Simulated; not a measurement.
The gradient vanishes at this geometry of C3H10Ga2, reached from a start meant as C3H10Ga2 (point group C1).

```xyz
15

C     -0.9882     1.7524     0.0556
C     -0.7270     0.2733    -0.2386
Ga    -0.3308    -0.8923     1.3699
C      0.4799     0.0237    -1.1731
Ga     1.5348    -1.4421    -0.2987
H     -1.1761     2.3157    -0.8747
H     -1.8610     1.8956     0.7108
H     -0.1239     2.2246     0.5491
H     -1.6287    -0.1688    -0.6937
H      0.1162    -2.3140     0.3612
H     -0.8271    -1.3197     2.7981
H      0.1823    -0.2253    -2.2022
H      1.1227     0.9164    -1.2270
H      1.4475    -0.6569     1.3176
H      2.7793    -2.3828    -0.4543
```
Charge 0, spin multiplicity 1.

Question: Is this stationary point a minimum or a saddle point for PBE/def2-TZVP, restricted? Give the evidence from the Hessian.

Answer: Minimum. Harmonic wavenumbers (cm⁻¹): 51, 203, 240, 246, 277, 358, 386, 451, 462, 501, 536, 584, 606, 684, 805, 862, 932, 989, 1041, 1055, 1099, 1118, 1153, 1178, 1263, 1275, 1355, 1392, 1428, 1440, 1448, 1909, 1924, 2940, 2962, 2976, 3000, 3022, 3029.
